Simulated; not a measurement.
Ac4+, configuration [Hg] 6p5.

Method: Dirac Kohn-Sham, PBE, spin-unpolarised, spherical densities, finite nucleus; open shells fill j = l - 1/2 first; Fermi nuclear charge, rms radius 5.6697 fm; computed with a radial shooting solver on a logarithmic mesh with Libxc functionals.

Energy parts (hartree):
total: -25770.5492
kinetic: 30999.0792
electron-nucleus: -65896.1313
Hartree: 9575.8145
exchange-correlation: -449.3115

Orbitals (lengths in bohr, moments of r in powers of bohr; r(90%) holds 90 % of the orbital's charge):
| orbital | occ. | eigenvalue (hartree) | r(90%) | small-component weight |
|---|---|---|---|---|
| 1s1/2 | 2 | -3924.543 | 0.0265 | 1.18e-01 |
| 2s1/2 | 2 | -724.8514 | 0.0938 | 2.76e-02 |
| 2p1/2 | 2 | -698.8028 | 0.0815 | 2.77e-02 |
| 2p3/2 | 4 | -579.3866 | 0.0945 | 2.38e-02 |
| 3s1/2 | 2 | -181.6886 | 0.228 | 9.42e-03 |
| 3p1/2 | 2 | -169.7312 | 0.220 | 9.38e-03 |
| 3p3/2 | 4 | -142.4649 | 0.244 | 8.22e-03 |
| 3d3/2 | 4 | -123.0856 | 0.219 | 8.11e-03 |
| 3d5/2 | 6 | -117.4593 | 0.226 | 7.81e-03 |
| 4s1/2 | 2 | -46.09835 | 0.484 | 3.37e-03 |
| 4p1/2 | 2 | -40.74319 | 0.488 | 3.27e-03 |
| 4p3/2 | 4 | -33.75857 | 0.538 | 2.82e-03 |
| 4d3/2 | 4 | -25.10537 | 0.550 | 2.61e-03 |
| 4d5/2 | 6 | -23.81012 | 0.566 | 2.50e-03 |
| 4f5/2 | 6 | -12.47205 | 0.586 | 2.16e-03 |
| 4f7/2 | 8 | -12.14578 | 0.595 | 2.11e-03 |
| 5s1/2 | 2 | -10.88035 | 1.01 | 1.04e-03 |
| 5p1/2 | 2 | -8.86091 | 1.07 | 9.46e-04 |
| 5p3/2 | 4 | -7.29264 | 1.18 | 7.97e-04 |
| 5d3/2 | 4 | -4.33637 | 1.38 | 6.13e-04 |
| 5d5/2 | 6 | -4.10835 | 1.42 | 5.81e-04 |
| 6s1/2 | 2 | -2.70704 | 2.22 | 2.54e-04 |
| 6p1/2 | 2 | -2.12430 | 2.48 | 2.07e-04 |
| 6p3/2 | 3 | -1.84814 | 2.74 | 1.71e-04 |

The highest occupied level is 6p3/2 at -50.290 eV. For comparison, the ionisation energy in NIST's Atomic Spectra Database is 55 eV (theoretical). In exact Kohn-Sham theory the highest level is minus the ionisation energy, but local and semilocal functionals leave it too shallow, through self-interaction and a potential that decays too fast; potentials with the right tail come closer. The density falls to 0.001 e/bohr^3 at r = 3.53 bohr. Summed over all electrons, <r^2> = 46.29 bohr^2, which gives a Langevin (diamagnetic) susceptibility term of -36.7 x 10^-6 cm^3/mol.

Beside tabulated values, note that spin-unpolarised runs miss the spin-polarisation part of the exchange energy of open shells.

Run time: the calculation behind this took 0.16 s of wall time on one thread (processor not recorded).
